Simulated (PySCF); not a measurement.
A GIAO shielding run with PySCF 2.14 (density fitting, scalar relativity only through the core potential, gas phase) on `[H][Ru+]1234(<-[C-]#[O+])(<-[C-]#[O+])<-[cH]5[cH]->1[cH]->2[c-]->3(C)[cH]->45`, C₈H₈O₂Ru:

```
$ OMP_NUM_THREADS=1 python probes_run.py task.json out

{"job": {"kind": "nmr", "xc": "KT2", "basis": {"default": "pcSseg-1", "Ru": "def2-TZVP"}, "pop": false}, "charge": 0, "multiplicity": 1}
Ru    -0.237595     0.398160    -0.984092
C      0.291522    -0.637517     0.964333
C      1.306681    -1.717507     1.153044
C      0.514124     0.776420     1.127989
C     -0.721785     1.447340     0.962492
C     -1.730781     0.464150     0.694460
C     -1.099929    -0.813372     0.713384
H      1.042292    -2.615613     0.578573
H      1.374088    -2.001058     2.215858
H      2.304888    -1.388270     0.832330
H      1.474068     1.239807     1.354034
H     -0.880132     2.522216     1.035447
H     -2.791207     0.655798     0.543565
H     -1.594361    -1.769199     0.546780
C      1.317629     0.121579    -1.949426
O      2.295790    -0.072779    -2.520276
C     -0.839225     1.638574    -2.222574
O     -1.227139     2.410234    -2.979676
H     -0.861697    -0.665501    -1.981645
```

Hardware: 1 thread of an Intel Xeon, shared host. The job also computes ring-centre shieldings.

Problem. How large is the calculation?

Solution. 88 electrons, 250 basis functions and 1337 auxiliary functions.

Problem. How long does it take, and how much memory does it need?

Solution. 4.6 min of wall time, with 18 SCF cycles; peak memory 1.3 GiB. Times on a shared host scatter by some tens of per cent.

Problem. And these other runs on the same molecule and hardware: GIAO shielding at PBE0/pcSseg-1 (def2-TZVP on Ru)?

Solution. PBE0/pcSseg-1 (def2-TZVP on Ru): 250 functions, 4.2 min.
